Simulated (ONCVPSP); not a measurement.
# Building the ONCV potential for actinium (Ac) (PBEsol, scalar-relativistic).

ONCVPSP 4.0.1 input, shortened (lines: element, Z, core and valence counts, functional; n l f; lmax; l rc ep ncon nbas qcut; lloc lpopt rc5 dvloc0; l nproj debl; icmod fcfact rcfact), PBEsol, scalar-relativistic:

```
  Ac 89.00   13    4  -116133      upf
    1    0    2.00
    2    0    2.00
    2    1    6.00
    3    0    2.00
    3    1    6.00
    3    2   10.00
    4    0    2.00
    4    1    6.00
    4    2   10.00
    4    3   14.00
    5    0    2.00
    5    1    6.00
    5    2   10.00
    6    0    2.00
    6    1    6.00
    6    2    1.00
    7    0    2.00
    3
    0    2.55    0.00    4    8    5.00
    1    3.00    0.00    4    7    5.10
    2    4.00    0.00    5   10    3.30
    3    3.85    0.38    4    7    2.50
    4    5    1.95    0.00
    0    2    3.30
    1    3    2.90
    2    2    1.00
    3    1    2.60
    0    0.00    0.00
```

In the f channel the program set the typed energies aside and used 0.000 Ha.

All-electron outer shells of the reference configuration (PBEsol, scalar-relativistic, ld1.x):

```json
{"shell": "5d", "level (eV)": "-80.10", "outermost node (bohr)": "0.45", "outermost maximum (bohr)": "0.86"}
{"shell": "6s", "level (eV)": "-40.65", "outermost node (bohr)": "0.83", "outermost maximum (bohr)": "1.45"}
{"shell": "6p", "level (eV)": "-20.14", "outermost node (bohr)": "0.95", "outermost maximum (bohr)": "1.75"}
{"shell": "7s", "level (eV)": "-3.97", "outermost node (bohr)": "1.90", "outermost maximum (bohr)": "3.76"}
{"shell": "6d", "level (eV)": "-2.27", "outermost node (bohr)": "1.17", "outermost maximum (bohr)": "2.65"}
```

Task: Does the generator finish with these settings?

Result: Yes, a potential is produced and its reference levels are reproduced.

Task: Estimate the cutoffs (Ha) at which the residual kinetic energy of the hardest occupied pseudo-wave falls to 1 and 0.1 mHa per electron.

Result: 8.4 Ha and 10 Ha.

Task: What does a ghost test show?

Result: No bound ghost flagged; GHOST(+) flagged for f at 49.4 eV, s at 60.4 eV, p at 208.1 eV.

Its largest configuration-test error is -8.2 meV (6s2 6p6 6d1 7s0). 1 of 4 tests not solved or not reliable.

The ONCVPSP run behind this took 7.7 s of wall time on one thread (processor not recorded).
